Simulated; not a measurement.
**Abstraction of Cl: C2H5ClSi2 + C2H5Si → C2H5Si2 + C2H5ClSi**

Gas-phase species: C2H5ClSi2 `[SiH3]C#C[SiH2]Cl`, singlet; C2H5Si `C=C[SiH2]`, doublet; C2H5Si2 `[SiH2]C#C[SiH3]`, doublet; C2H5ClSi `C=C[SiH2]Cl`, singlet. A radical takes Cl: the energy is the difference in strength between two Si–Cl bonds in different surroundings.

Shapes, held fixed at every level: PBE0-D4/def2-TZVP. Flexible molecules stand in one conformer, not always the lowest. Programs: an electronic-structure code. Electronic energies: no zero-point or thermal term.

```json
{"level": "HF/def2-TZVPP", "kind": "Hartree–Fock", "ΔE (kJ/mol)": "-3.6", "core time (sum over the molecules)": "–"}
{"level": "r2SCAN-D4/def2-TZVPP", "kind": "meta-GGA", "ΔE (kJ/mol)": "-5.1", "core time (sum over the molecules)": "65 s"}
{"level": "B3LYP-D4/def2-TZVPP", "kind": "global hybrid", "ΔE (kJ/mol)": "-5.6", "core time (sum over the molecules)": "58 s"}
{"level": "BHLYP-D4/def2-TZVPP", "kind": "global hybrid", "ΔE (kJ/mol)": "-5.7", "core time (sum over the molecules)": "48 s"}
{"level": "r2SCAN0-D4/def2-TZVPP", "kind": "global hybrid", "ΔE (kJ/mol)": "-5.1", "core time (sum over the molecules)": "74 s"}
{"level": "wB97M-V/def2-TZVPP", "kind": "range-separated hybrid", "ΔE (kJ/mol)": "-6.1", "core time (sum over the molecules)": "2.4 min"}
{"level": "B2PLYP/def2-TZVPP", "kind": "double hybrid", "ΔE (kJ/mol)": "-5.4", "core time (sum over the molecules)": "71 s"}
```

B2PLYP/def2-TZVPP gives ΔE = -5.4 kJ/mol; the levels span -6.1 to -3.6. The median of the levels is -5.4. No measured value is set beside it here. Spin contamination: C2H5Si (⟨S²⟩ up to 0.90), C2H5Si2 (⟨S²⟩ up to 0.88). Open shells run unrestricted. Core time is wall time times threads, on shared x86 and Arm servers, and rough.

Run times: 30 timed runs behind this (inputs of 8 to 10 atoms) took 4.2 s to 2.8 min of wall time each (median 8.5 s), on 2 to 4 threads of Arm Neoverse V1 (where recorded), plus one NVIDIA H100 GPU for one of the runs. Of these: BHLYP-D4/def2-TZVPP single point (4 runs, 8 to 10 atoms), 4.3 to 7.5 s each on 2 to 4 threads; PBE0-D4/def2-TZVP vibrational analysis (2 runs, 8 to 9 atoms), 1.7 to 2.8 min each on 2 threads. This isn't a like-for-like benchmark. Some hosts and some GPUs were shared, so the times are rough. The program was a development build.
